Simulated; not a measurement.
Results of a calculation; reference values are marked as such.
Species: neutral bismuth. Configuration: [Hg] 6p3.

Level of theory: Dirac Kohn-Sham, LDA (Slater exchange, Perdew-Wang correlation), spin-unpolarised, spherical densities, point nucleus; open shells are shared between the two j in proportion to 2j + 1 (a radial shooting solver on a logarithmic mesh with Libxc functionals).

Energy parts (hartree):
total: -21569.9283
kinetic: 25226.7086
electron-nucleus: -54707.3008
Hartree: 8297.6505
exchange-correlation: -386.9866

Orbitals (lengths in bohr, moments of r in powers of bohr; <r^-3> diverges for s and p1/2):
| orbital | occ. | eigenvalue (hartree) | <r> | <1/r> | <r^-3> | <r^2> |
|---|---|---|---|---|---|---|
| 1s1/2 | 2 | -3324.048 | 0.01579 | 103.3 | - | 0.0003464 |
| 2s1/2 | 2 | -596.7469 | 0.06579 | 25.59 | - | 0.005190 |
| 2p1/2 | 2 | -573.4415 | 0.05390 | 25.53 | - | 0.003645 |
| 2p3/2 | 4 | -488.2656 | 0.06294 | 20.24 | 24400 | 0.004825 |
| 3s1/2 | 2 | -144.0099 | 0.1711 | 9.376 | - | 0.03363 |
| 3p1/2 | 2 | -133.4702 | 0.1616 | 9.286 | - | 0.03052 |
| 3p3/2 | 4 | -114.4025 | 0.1781 | 7.898 | 5787 | 0.03684 |
| 3d3/2 | 4 | -97.09973 | 0.1545 | 7.802 | 1018 | 0.02803 |
| 3d5/2 | 6 | -93.05513 | 0.1595 | 7.496 | 826.5 | 0.02974 |
| 4s1/2 | 2 | -33.01929 | 0.3771 | 3.989 | - | 0.1607 |
| 4p1/2 | 2 | -28.43994 | 0.3779 | 3.880 | - | 0.1627 |
| 4p3/2 | 4 | -23.73137 | 0.4128 | 3.397 | 1435 | 0.1937 |
| 4d3/2 | 4 | -16.27589 | 0.4163 | 3.204 | 230.0 | 0.2002 |
| 4d5/2 | 6 | -15.39719 | 0.4274 | 3.096 | 182.2 | 0.2108 |
| 4f5/2 | 6 | -5.71032 | 0.4381 | 2.766 | 40.67 | 0.2292 |
| 4f7/2 | 8 | -5.50840 | 0.4443 | 2.725 | 38.48 | 0.2356 |
| 5s1/2 | 2 | -5.78595 | 0.8308 | 1.674 | - | 0.7736 |
| 5p1/2 | 2 | -4.19276 | 0.8843 | 1.552 | - | 0.8817 |
| 5p3/2 | 4 | -3.27761 | 0.9749 | 1.374 | 274.8 | 1.072 |
| 5d3/2 | 4 | -1.06066 | 1.212 | 1.089 | 29.84 | 1.700 |
| 5d5/2 | 6 | -0.94978 | 1.256 | 1.047 | 22.95 | 1.831 |
| 6s1/2 | 2 | -0.53925 | 2.170 | 0.5953 | - | 5.336 |
| 6p1/2 | 1 | -0.22870 | 2.736 | 0.4691 | - | 8.656 |
| 6p3/2 | 2 | -0.15636 | 3.184 | 0.3992 | 20.05 | 11.77 |
| 7s1/2 | 0 | -0.02442 | 7.301 | 0.1727 | - | 61.88 |

The highest occupied level is 6p3/2 at -4.255 eV. For comparison, the ionisation energy in NIST's Atomic Spectra Database is 7.286 eV (measured). In exact Kohn-Sham theory the highest level is minus the ionisation energy, but local and semilocal functionals leave it too shallow, through self-interaction and a potential that decays too fast; potentials with the right tail come closer.

Beside tabulated values, note that spin-unpolarised runs miss the spin-polarisation part of the exchange energy of open shells.

Timing: the calculation behind this needed 0.19 s (wall time) on one thread (processor not recorded).
